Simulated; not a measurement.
Program: an electronic-structure code.

The input (input.yaml):

```yaml
crystal:
  lattice:
    - [6.98, 0.0, 0.0]
    - [0.0, 6.98, 0.0]
    - [0.0, 0.0, 6.98]
  atoms:
    - { symbol: Li, position: [0.02783635, -0.00500488, -0.00013175] }
    - { symbol: Li, position: [0.4719032, -0.0051693, -0.00012457] }
    - { symbol: Li, position: [-0.01822439, 0.52189956, -0.00034827] }
    - { symbol: Li, position: [0.00962212, 0.00944621, 0.49962912] }
    - { symbol: Li, position: [0.2498585, 0.2565633, 0.22646714] }
    - { symbol: Li, position: [0.51801593, 0.52222892, -0.00035186] }
    - { symbol: Li, position: [0.49007929, 0.00921432, 0.49963384] }
    - { symbol: Li, position: [0.7496745, 0.23989397, 0.23861715] }
    - { symbol: Li, position: [-0.01656691, 0.48462518, 0.49992442] }
    - { symbol: Li, position: [0.24971476, 0.7273313, 0.27030531] }
    - { symbol: Li, position: [0.24984854, 0.25633281, 0.77324608] }
    - { symbol: Li, position: [0.51617088, 0.48472647, 0.49992598] }
    - { symbol: Li, position: [0.74991374, 0.76666159, 0.26229838] }
    - { symbol: Li, position: [0.7496725, 0.23959562, 0.76109804] }
    - { symbol: Li, position: [0.24971411, 0.72768318, 0.72945335] }
    - { symbol: Li, position: [0.74991169, 0.76680917, 0.73725228] }
    - { symbol: H, position: [0.2496429, 0.13081537, -0.00035473] }
basis:
  ecutwfc: 500.0
kpoints:
  mp_grid: { grid: [3, 3, 3] }
hamiltonian:
  xc: r2scan
  dispersion: d3bj
scf:
  occupations: { method: gaussian, width: 0.05 }
  lower_state_search: "off"
  max_iter: 66
neb:
  images: 7
  f_tol: 0.03
  initial_path: idpp
  max_iterations: 8
  final_atoms:
    - { symbol: Li, position: [-0.00525993, 0.02699773, 0.00031157] }
    - { symbol: Li, position: [0.52222647, -0.01863226, 0.00065696] }
    - { symbol: Li, position: [-0.00536361, 0.47280896, 0.00029995] }
    - { symbol: Li, position: [0.00967098, 0.01012135, 0.50067545] }
    - { symbol: Li, position: [0.25611076, 0.24987998, 0.2258826] }
    - { symbol: Li, position: [0.52242829, 0.5184759, 0.0006578] }
    - { symbol: Li, position: [0.48435431, -0.01573292, 0.50022016] }
    - { symbol: Li, position: [0.72793419, 0.24979805, 0.2702039] }
    - { symbol: Li, position: [0.00952188, 0.48967378, 0.50067556] }
    - { symbol: Li, position: [0.23985159, 0.74977679, 0.23923178] }
    - { symbol: Li, position: [0.25645349, 0.24989082, 0.77473357] }
    - { symbol: Li, position: [0.48442738, 0.51543134, 0.50021906] }
    - { symbol: Li, position: [0.76671288, 0.74992406, 0.26380012] }
    - { symbol: Li, position: [0.72732176, 0.24979608, 0.73029335] }
    - { symbol: Li, position: [0.24033915, 0.74977886, 0.7613409] }
    - { symbol: Li, position: [0.76644312, 0.74992753, 0.73711765] }
    - { symbol: H, position: [0.12848419, 0.24978205, 0.00061799] }
  order_check: true
  n_images: 5
```

Command:

```bash
$ dft run input.yaml --threads 4 --pin off --max-ram 10240MiB --backend cpu --events-out ev --progress --plain --runs-dir out
```

Problem. What does the program answer?

Solution. The program refused the input.

```
Error: YAML parse error: error: line 59 column 3: unknown field `n_images`, expected one of images, spring, climbing, order_check, relax_end_points, f_tol, exx_force_gate, max_iterations, max_displacement, density_extrapolation, optimiser, initial_path, freeze_fraction, magnetization_jump, magnetization_bend, levels_near_fermi, parallel_images, constraints, final_atoms
  --> <input>:59:3
   |
57 |     - { symbol: H, position: [0.12848419, 0.24978205, 0.00061799] }
58 |   order_check: true
59 |   n_images: 5
   |   ^ unknown field `n_images`, expected one of images, spring, climbing, order_check, relax_end_points, f_tol, exx_force_gate, max_iterations, max_displacement, density_extrapolation, optimiser, initial_path, freeze_fraction, magnetization_jump, magnetization_bend, levels_near_fermi, parallel_images, constraints, final_atoms
60 | checkpoint: { write: ck, compress: false, write_wavefunctions: fals…
```

Timing: the r2SCAN-D3(BJ) path search behind this (17 atoms in its input) lasted 0.03 s of wall time on 4 threads of Intel Xeon Platinum 8259CL (Skylake/Cascade Lake). The host was shared, so the time is rough. The program was a development build.
